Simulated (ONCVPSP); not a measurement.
## Building the ONCV potential for erbium (LDA (Perdew-Wang 92), scalar-relativistic).

ONCVPSP 4.0.1 input, shortened (lines: element, Z, core and valence counts, functional; n l f; lmax; l rc ep ncon nbas qcut; lloc lpopt rc5 dvloc0; l nproj debl; icmod fcfact rcfact), LDA (Perdew-Wang 92), scalar-relativistic:

```
  Er 68.00    9    4  -001012      upf
    1    0    2.00
    2    0    2.00
    2    1    6.00
    3    0    2.00
    3    1    6.00
    3    2   10.00
    4    0    2.00
    4    1    6.00
    4    2   10.00
    4    3   12.00
    5    0    2.00
    5    1    6.00
    6    0    1.00
    3
    0    1.90    0.00    4    7    7.50
    1    2.35    0.00    3    7    5.50
    2    2.50    0.13    4    8    3.60
    3    0.95    0.00    4    8   16.60
    4    3    0.90    3.00
    0    2    0.70
    1    2    4.00
    2    2    3.70
    3    1    3.40
    0    0.00    0.00
```

In the d channel the program set the typed energies aside and used 0.050, 3.750 Ha.

All-electron outer shells of the reference configuration (LDA (PZ), scalar-relativistic, ld1.x):

```json
{"shell": "5s", "level (eV)": "-58.76", "outermost node (bohr)": "0.60", "outermost maximum (bohr)": "1.11"}
{"shell": "5p", "level (eV)": "-33.24", "outermost node (bohr)": "0.65", "outermost maximum (bohr)": "1.28"}
{"shell": "4f", "level (eV)": "-10.02", "outermost node (bohr)": "–", "outermost maximum (bohr)": "0.51"}
{"shell": "6s", "level (eV)": "-9.34", "outermost node (bohr)": "1.51", "outermost maximum (bohr)": "3.14"}
```

Problem. Does the generator finish with these settings?

Solution. Yes, a potential is produced and its reference levels are reproduced.

Problem. Estimate the cutoffs (Ha) at which the residual kinetic energy of the hardest occupied pseudo-wave falls to 1 and 0.1 mHa per electron.

Solution. 127 Ha and 169 Ha.

Problem. Does the potential have ghost states?

Solution. Ghosts flagged at negative energy: s at -23.8 eV; GHOST(+) flagged for p at 147.4 eV, d at 161.9 eV. A true bound ghost makes a file unfit for plane-wave use.

Problem. Which valence shell sets the plane-wave cutoff?

Solution. 4f: 127 Ha for 1 mHa per electron, against 17 Ha for 5s.

Tests left out (the all-electron energies of this program are off by 10 to 40 meV for near-neutral 4f atoms).

The ONCVPSP run behind this took 6.2 s (wall time) on one thread (processor not recorded).
